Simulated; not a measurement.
Cr(C6H5iPr)(CO)3 (C12H12CrO3), relaxed as a singlet with RKS r2SCAN-D4/def2-SVP, starting from the GFN2-xTB geometry. Force threshold 0.03 eV/Å.

The restricted singlet is unstable towards broken spin symmetry in Hartree–Fock (as tested in another run); at r2SCAN-D4/def2-SVP this wasn't settled. Another isomer (singlet) lies 0.35 eV lower at PBE0-D4/def2-TZVP; other spin states weren't run for this one.

Start:

```xyz
28

C     0.6987   -0.3843   -0.1137
C     0.7698   -1.6696    0.6756
C     2.1667   -1.8495    1.2807
C    -0.3043   -1.7109    1.7654
C     0.4923   -0.4085   -1.5085
C     0.5142    0.7661   -2.2660
C     0.6993    2.0031   -1.6245
C     0.9023    2.0502   -0.2445
C     0.8727    0.8605    0.5062
C    -2.0506    1.3995    0.8355
C    -2.4239   -0.2330   -0.8086
C    -2.3108    2.0355   -1.4360
Cr   -1.0694    0.9685   -0.6357
O    -2.7353    1.6461    1.7336
O    -3.3337   -0.9429   -0.8914
O    -3.1523    2.6788   -1.8979
H     0.5864   -2.5043   -0.0112
H     2.2360   -2.8128    1.7798
H     2.3766   -1.0725    2.0123
H     2.9302   -1.8085    0.5057
H    -0.1534   -0.9197    2.4954
H    -0.2683   -2.6652    2.2855
H    -1.2928   -1.5873    1.3265
H     0.4130   -1.3660   -2.0131
H     0.4416    0.7199   -3.3456
H     0.7748    2.9089   -2.2152
H     1.1290    2.9903    0.2432
H     1.0913    0.9078    1.5666
```

```csv
step,energy (eV),largest force component (eV/Å),SCF passes
1,-47176.7207,1.033,39
2,-47177.0182,0.712,31
3,-47177.0719,0.561,23
4,-47177.0918,0.293,23
5,-47177.1021,0.158,23
6,-47177.1053,0.060,24
7,-47177.1064,0.032,24
8,-47177.1078,0.056,23
9,-47177.1089,0.098,24
10,-47177.1100,0.079,24
11,-47177.1120,0.038,23
13,-47177.1146,0.098,24
15,-47177.1202,0.102,23
17,-47177.1238,0.142,24
19,-47177.1284,0.133,26
21,-47177.1307,0.092,22
23,-47177.1328,0.218,23
25,-47177.1344,0.019,23
27 (rejected),-47177.1345,0.185,26
29,-47177.1354,0.092,22
31,-47177.1357,0.016,25
```

Force components are those of the run's own axes.

End:

```xyz
28

C     0.596   -0.295    0.030
C     0.594   -1.655    0.700
C     2.028   -2.203    0.732
C    -0.034   -1.659    2.092
C     0.629   -0.224   -1.399
C     0.642    1.020   -2.060
C     0.652    2.233   -1.315
C     0.621    2.170    0.092
C     0.611    0.914    0.764
C    -2.146    1.940    0.450
C    -2.144   -0.461   -0.453
C    -2.115    1.514   -2.078
Cr   -1.064    0.991   -0.678
O    -2.816    2.550    1.173
O    -2.803   -1.405   -0.301
O    -2.767    1.845   -2.978
H    -0.011   -2.318    0.054
H     2.042   -3.220    1.156
H     2.673   -1.565    1.357
H     2.471   -2.246   -0.275
H     0.588   -1.111    2.819
H    -0.126   -2.692    2.459
H    -1.039   -1.209    2.086
H     0.577   -1.148   -1.980
H     0.604    1.054   -3.152
H     0.620    3.196   -1.827
H     0.569    3.092    0.676
H     0.547    0.893    1.853
```

By distances, no bond broke or formed. The bond that changes most is C8–Cr13, from 2.28 to 2.20 Å (atoms count from 1).

The force fell under the threshold at step 25, but the optimiser went on. No frequencies were taken in this run, so the end may be a saddle point.

Run time 2.1 min (2 threads of AMD EPYC 7R13 on a shared host and a share (18 GiB) of an NVIDIA H100 80GB HBM3), peak host memory 1 GiB.
